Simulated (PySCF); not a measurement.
Geometry:
```json
{"atom": "C1", "x (Å)": "0.178", "y (Å)": "1.348", "z (Å)": "-0.702"}
{"atom": "C2", "x (Å)": "-0.059", "y (Å)": "0.036", "z (Å)": "0.038"}
{"atom": "C3", "x (Å)": "-0.380", "y (Å)": "-1.095", "z (Å)": "-0.949"}
{"atom": "C4", "x (Å)": "1.165", "y (Å)": "-0.341", "z (Å)": "0.884"}
{"atom": "C5", "x (Å)": "-1.239", "y (Å)": "0.210", "z (Å)": "0.969"}
{"atom": "O6", "x (Å)": "-1.900", "y (Å)": "1.174", "z (Å)": "1.152"}
{"atom": "F7", "x (Å)": "-1.505", "y (Å)": "-0.925", "z (Å)": "1.642"}
{"atom": "H8", "x (Å)": "0.372", "y (Å)": "2.171", "z (Å)": "0.001"}
{"atom": "H9", "x (Å)": "1.045", "y (Å)": "1.249", "z (Å)": "-1.371"}
{"atom": "H10", "x (Å)": "-0.697", "y (Å)": "1.627", "z (Å)": "-1.307"}
{"atom": "H11", "x (Å)": "0.470", "y (Å)": "-1.237", "z (Å)": "-1.632"}
{"atom": "H12", "x (Å)": "-1.266", "y (Å)": "-0.856", "z (Å)": "-1.556"}
{"atom": "H13", "x (Å)": "-0.565", "y (Å)": "-2.043", "z (Å)": "-0.425"}
{"atom": "H14", "x (Å)": "1.408", "y (Å)": "0.450", "z (Å)": "1.610"}
{"atom": "H15", "x (Å)": "0.998", "y (Å)": "-1.277", "z (Å)": "1.434"}
{"atom": "H16", "x (Å)": "2.037", "y (Å)": "-0.478", "z (Å)": "0.227"}
```

Geometry: PBE0-D3(BJ)/def2-SVP; GIAO absolute shieldings from PySCF 2.14, gas phase, non-relativistic, averaged over equivalent atoms.

At PBE0/6-31G (81 basis functions, 9.8 s wall time on 1 thread of an Arm Neoverse V1, shared host):
```json
{"atoms": "C5", "σ (ppm)": "30.9"}
{"atoms": "C2", "σ (ppm)": "160.3"}
{"atoms": "C1/C3/C4", "σ (ppm)": "172.0"}
{"atoms": "O6", "σ (ppm)": "-108.3"}
{"atoms": "F7", "σ (ppm)": "156.9"}
{"atoms": "H8/H9/H10/H11/H12/H13/H14/H15/H16", "σ (ppm)": "31.19"}
```

What do these become at OPBE/pcSseg-1?

Answers


```
                            atoms  σ at OPBE/pcSseg-1  change
                               C5                18.5   -12.4
                               C2               147.1   -13.2
                         C1/C3/C4               158.0   -14.0
                               O6               -89.9   +18.4
                               F7               137.2   -19.7
H8/H9/H10/H11/H12/H13/H14/H15/H16               30.01   -1.18
```

The largest change is at F7 (fluorine bonded to C). Cost: 164 basis functions, 31 s wall time on 1 thread of an Arm Neoverse V1, shared host. The order of the carbon signals is the same at both levels.
